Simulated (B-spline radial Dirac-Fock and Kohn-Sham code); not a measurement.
Relativistic shifts of the levels of Am⁸⁴⁺

System: Am⁸⁴⁺, [Ne] 3s1.

Both columns are ΔSCF binding energies of the configuration average from a radial finite-basis atomic code: non-relativistic Hartree-Fock with a point nucleus, and Dirac-Fock with a finite nucleus and the Coulomb interaction alone, averaged over the two j levels with weights 2j+1.

```
shell  Hartree-Fock (eV)  Dirac-Fock (eV)  shift (eV)  shift (%)
   2p            26379.2          28470.8    +2091.55      +7.93
   3s            11480.8          13220.2    +1739.36     +15.15
```

Relativity binds 2p, 3s more strongly, among those listed most of all 3s in relative terms.

Values without a named source are computed, but for edge energies of neutral atoms, which are taken from tables.
